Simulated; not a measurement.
Reaction (redistribution): `C[Si](F)(F)[SnH3]` + `C[SiH2][GeH2][F]` → `F[Si](F)(F)[SnH3]` + `C[SiH2][GeH2][CH3]`

Calculated with an electronic-structure code (gas phase, PBE0-D4/def2-TZVP geometries, no zero-point term in ΔE). CCSD(T)/CBS adds triple-zeta CCSD(T) − MP2 to the extrapolated MP2 energy (def2 sets, frozen cores). DFT in def2-TZVPP. B3LYP here is the variant with VWN-RPA as its local correlation; programs differ in this. Elements past krypton have def2 core potentials. For Ge, Sn outer-core shells are correlated without core-valence functions, which leaves a few kJ/mol of doubt a bond. Scalar relativity is left out up to krypton. Each species was taken in one conformer, which may not be the lowest.

`C[Si](F)(F)[SnH3]`:

Cartesian coordinates in Å:
```
C -1.703 0.343 -0.638
Si 0.090 0.736 -0.428
F 0.753 0.874 -1.875
F 0.219 2.176 0.252
Sn 1.480 -0.933 0.943
H -1.830 -0.617 -1.144
H -2.191 1.118 -1.235
H -2.201 0.289 0.333
H 1.434 -2.477 0.216
H 3.105 -0.433 1.055
H 0.843 -1.076 2.521
```

`C[SiH2][GeH2][F]`:

Cartesian coordinates in Å:
```
C 0.240 0.955 -1.427
Si -0.637 -0.430 -0.524
Ge 0.142 -0.553 1.728
F 1.894 -0.603 1.617
H 1.320 0.799 -1.399
H 0.023 1.920 -0.965
H -0.077 0.995 -2.471
H -0.385 -1.744 -1.172
H -2.110 -0.209 -0.482
H -0.161 0.692 2.585
H -0.250 -1.822 2.508
```

`F[Si](F)(F)[SnH3]`:

Z-matrix (Å, degrees):
```
Si
F 1 1.583
F 1 1.583 2 106.8
F 1 1.583 2 106.8 3 -113.9
Sn 1 2.553 2 112.0 3 123.1
H 5 1.701 1 109.0 2 59.8
H 5 1.701 1 109.0 2 179.8
H 5 1.701 1 109.0 2 -60.2
```

`C[SiH2][GeH2][CH3]`:

Z-matrix (Å, degrees):
```
C
Si 1 1.878
H 1 1.092 2 110.8
H 1 1.092 2 110.9 3 -120.1
H 1 1.092 2 110.7 3 119.9
Ge 2 2.382 1 111.1 3 -60.3
H 2 1.491 1 109.8 3 179.5
H 2 1.490 1 110.1 3 61.4
C 6 1.962 2 111.2 1 -57.5
H 6 1.545 2 109.8 1 63.0
H 6 1.543 2 110.6 1 -179.0
H 9 1.090 6 110.3 2 179.6
H 9 1.091 6 110.3 2 59.7
H 9 1.091 6 110.2 2 -60.3
```

```
          level  ΔE (eV)
       B3LYP-D4    -0.74
CCSD/def2-TZVPP    -0.87
```

(1) What does CCSD(T)/CBS give? (Best estimate.)

Largest T1 diagnostic among the species: 0.013.

Results:

(1) Computed: -0.86 eV. The listed levels differ from it by 0.12, -0.01 eV.

In def2-TZVPP, CCSD(T) changes the Hartree–Fock value by −0.09 eV (the triples alone add +0.00 eV) and MP2 changes it by −0.11 eV. From PBE to PBE0 (25 % exact exchange), in def2-TZVPP and without D4, ΔE moves by −0.05 eV.

CCSD(T)/CBS has its own doubt, a few kJ/mol and more with outer-core shells, so smaller differences from it don't rank the levels.

Wall-clock times of runs on species here (8 to 14 atoms): PBE0-D4/def2-TZVPP single point (4 runs), 2.4 to 5.5 s each on 2 to 4 threads, plus one NVIDIA H100 GPU for one of the runs; B3LYP-D4/def2-TZVPP single point (4 runs), 2.7 to 9.1 s each on 2 to 4 threads, plus one NVIDIA H100 GPU for one of the runs; PBE0-D4/def2-TZVP relaxation (4 runs), 13 to 41 s each on 2 to 4 threads, plus one NVIDIA H100 GPU for 2 of the runs; CCSD(T)/def2-TZVPP single point (4 runs), 3.2 s to 3.6 min each on 2 to 4 threads, plus one NVIDIA H100 GPU for 2 of the runs; PBE0-D4/def2-TZVP vibrational analysis (2 runs), 1.9 to 2.4 min each on 4 threads. They ran on AMD EPYC 7R13 or Arm Neoverse V2 (where recorded). Some hosts and some GPUs were shared with other jobs. The program was a development build.
